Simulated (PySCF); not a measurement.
CH₃Cl, charge +1, doublet, at a GFN2-xTB geometry (a state made from the parent by changing its charge; the spin is typed, not shown lowest).

The PySCF input:
```python
from pyscf import gto, scf, mp

mol = gto.Mole()
mol.atom = '''
    C    -1.082671   -0.021148   -0.031958
    Cl    0.640655    0.012514    0.018911
    H    -1.428599   -0.674423   -0.850335
    H    -1.486111   -0.405169    0.919851
    H    -1.480403    0.993740   -0.199249
'''
mol.basis = '6-311g**'
mol.charge = 1
mol.spin = 1
mol.verbose = 4
mol.build()

mf = scf.UHF(mol)
mf.kernel()

pt = mp.MP2(mf, frozen=7)
pt.kernel()
print('E(MP2) = %.10f' % pt.e_tot)
```

Question: What is the computed number of basis functions (PySCF with MP2/6-311G**)?

Answer: 62

Question: Predict the nuclear repulsion energy from MP2/6-311G**.

Answer: 52.3227 Eh

Question: Estimate the MP2 correlation energy that MP2/6-311G** returns for this input.

Answer: -0.2226 Eh. With `frozen=7`, the lowest valence orbital is left uncorrelated along with the six core orbitals, so this isn't the usual frozen-core value.

Question: Predict the SCF-reference <S^2> from MP2/6-311G**.

Answer: 0.759

Question: What is the computed SCF-reference HOMO energy (MP2/6-311G**)?

Answer: -20.30 eV

These values belong to the state on which the SCF converged, which isn't shown to be the lowest.
